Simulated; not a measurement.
`N=CB[SiH3]`, relaxed with RKS PBE0-D4/def2-TZVP from a PBE-D4/def2-SVP geometry. The force threshold is 0.005 eV/Å; the program also tests the step.

Total charge 0; spin multiplicity 1.

Start:

```xyz
10

N     0.768   -1.296   -1.880
C     1.005   -0.603   -0.812
B    -0.135   -0.664    0.254
Si   -0.916    0.998    1.113
H     1.444   -1.055   -2.633
H     1.866    0.108   -0.726
H    -0.619   -1.742    0.542
H    -0.318    2.297    0.636
H    -2.409    1.055    0.900
H    -0.684    0.903    2.606
```

```json
{"step": "1", "energy (eV)": "-11170.8203", "largest force (eV/Å)": "0.961", "largest move (Å)": "0.000"}
{"step": "2", "energy (eV)": "-11170.8583", "largest force (eV/Å)": "0.468", "largest move (Å)": "0.033"}
{"step": "3", "energy (eV)": "-11170.8587", "largest force (eV/Å)": "0.241", "largest move (Å)": "0.039"}
{"step": "4", "energy (eV)": "-11170.8639", "largest force (eV/Å)": "0.117", "largest move (Å)": "0.016"}
{"step": "5", "energy (eV)": "-11170.8643", "largest force (eV/Å)": "0.070", "largest move (Å)": "0.005"}
{"step": "6", "energy (eV)": "-11170.8646", "largest force (eV/Å)": "0.034", "largest move (Å)": "0.008"}
{"step": "7", "energy (eV)": "-11170.8647", "largest force (eV/Å)": "0.032", "largest move (Å)": "0.008"}
{"step": "8", "energy (eV)": "-11170.8648", "largest force (eV/Å)": "0.021", "largest move (Å)": "0.009"}
{"step": "9", "energy (eV)": "-11170.8648", "largest force (eV/Å)": "0.018", "largest move (Å)": "0.010"}
{"step": "10", "energy (eV)": "-11170.8649", "largest force (eV/Å)": "0.010", "largest move (Å)": "0.007"}
{"step": "11", "energy (eV)": "-11170.8649", "largest force (eV/Å)": "0.012", "largest move (Å)": "0.007"}
{"step": "12", "energy (eV)": "-11170.8649", "largest force (eV/Å)": "0.012", "largest move (Å)": "0.009"}
{"step": "13", "energy (eV)": "-11170.8649", "largest force (eV/Å)": "0.013", "largest move (Å)": "0.006"}
{"step": "14", "energy (eV)": "-11170.8650", "largest force (eV/Å)": "0.009", "largest move (Å)": "0.002"}
{"step": "15", "energy (eV)": "-11170.8650", "largest force (eV/Å)": "0.005", "largest move (Å)": "0.007"}
{"step": "16", "energy (eV)": "-11170.8650", "largest force (eV/Å)": "0.008", "largest move (Å)": "0.009"}
{"step": "17", "energy (eV)": "-11170.8650", "largest force (eV/Å)": "0.017", "largest move (Å)": "0.016"}
{"step": "18", "energy (eV)": "-11170.8650", "largest force (eV/Å)": "0.022", "largest move (Å)": "0.022"}
{"step": "19", "energy (eV)": "-11170.8650", "largest force (eV/Å)": "0.013", "largest move (Å)": "0.011"}
{"step": "20", "energy (eV)": "-11170.8650", "largest force (eV/Å)": "0.011", "largest move (Å)": "0.002"}
{"step": "21", "energy (eV)": "-11170.8651", "largest force (eV/Å)": "0.005", "largest move (Å)": "0.002"}
{"step": "22", "energy (eV)": "-11170.8651", "largest force (eV/Å)": "0.003", "largest move (Å)": "0.005"}
{"step": "23", "energy (eV)": "-11170.8651", "largest force (eV/Å)": "0.002", "largest move (Å)": "0.006"}
```

End:

```xyz
10

N     0.714   -1.233   -1.900
C     0.978   -0.605   -0.821
B    -0.105   -0.670    0.294
Si   -0.903    0.991    1.118
H     1.386   -1.015   -2.638
H     1.855    0.056   -0.732
H    -0.519   -1.738    0.633
H    -0.266    2.259    0.668
H    -2.353    1.045    0.776
H    -0.787    0.910    2.603
```

It took 2.4 min on 2 threads of an Arm Neoverse N1 on a shared host, with 0.38 GiB of host memory at the peak.
